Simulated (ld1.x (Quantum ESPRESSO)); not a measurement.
**Debugging a pseudopotential input (Tb (Z = 65), ld1.x (Quantum ESPRESSO) 7.5)**

Command:

```bash
ld1.x < Tb.in > Tb.out
```

Input:

```
&input
   title='Tb', zed=65., rel=1, dft='GGA', iswitch=3,
   config='[Xe] 4f9 5d0 6s2 6p0',
   nld=4, rlderiv=2.90, eminld=-5.0, emaxld=5.0, deld=0.02
 /
 &inputp
   pseudotype=2, tm=.true., lloc=0,
   nlcc=.true.,
   file_pseudopw='Tb.UPF', file_wfcaegen='ae.wfc', file_wfcncgen='nc.wfc', file_beta='beta', file_chi='chi'
 /
4
5P  2  1   6.00   0.00  2.50  2.50  0.0
5D  3  2   0.00   0.00  2.65  2.65  0.0
4F  4  3   9.00   0.00  0.70  0.70  0.0
5S  1  0   2.00   0.00  1.75  1.75  0.0
 &test
   configts(1)='4f9 5s2 5p6 5d0 6s2 6p0'
 /
```

This is an input that runs to its end, with one change: functional typed as GGA. The unchanged file is no sound one. A Bessel basis up to 400 Ry misses an occupied level by 0.05 Ry, so cutoffs and ghosts were not judged. ld1.x takes every shell without a wave as core, so the model core holds the 6s electrons as well and exchange and correlation see them twice. This cancels in the reference configuration, but the file is broken for other ones, and its errors say nothing about a proper core correction.

Q: How does the run end?

A: The program refuses the input: "set_dft_from_name: GGA: unrecognized dft".

```
Program LD1 v.7.5

 %%%%%%%%%%%%%%%%%%%%%%%%%%%%%%%%%%%%%%%%%%%%%%%%%%%%%%%%%%%%%%%%%%%%%%%%%%%%%%
     Error in routine set_dft_from_name (1):
     GGA: unrecognized dft
 %%%%%%%%%%%%%%%%%%%%%%%%%%%%%%%%%%%%%%%%%%%%%%%%%%%%%%%%%%%%%%%%%%%%%%%%%%%%%%

     stopping ...
```
